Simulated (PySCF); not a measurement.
Ga2(mu-F)2(H)4 (F₂Ga₂H₄), SMILES [F][GaH2].[F][GaH2] (of the two monomers; the molecule is their bridged dimer), neutral, multiplicity 1.

Geometry optimised at B3LYP-D3(BJ)/def2-SVP. The isomer is the one that the SMILES or the coordinates give; other isomers of the formula were not compared.

All values below come from M06-2X/def2-TZVP (PySCF).

Gas-phase values at a fixed geometry.

Computed frontier levels, gap, dipole moment and polarisability:
| Quantity | Value |
|---|---|
| highest occupied level | -10.00 eV |
| lowest empty level | -0.22 eV |
| orbital gap | 9.78 eV |
| dipole moment | 0.00 D |
| quadrupole, principal values (traceless, Buckingham form, about the centre of nuclear charge) | -5.05, -0.33, 5.38 D·Å |
| mean static polarisability | 52.9 bohr³ (7.83 Å³) |
| polarisability, principal values | 42.6, 57.9, 58.1 bohr³ |
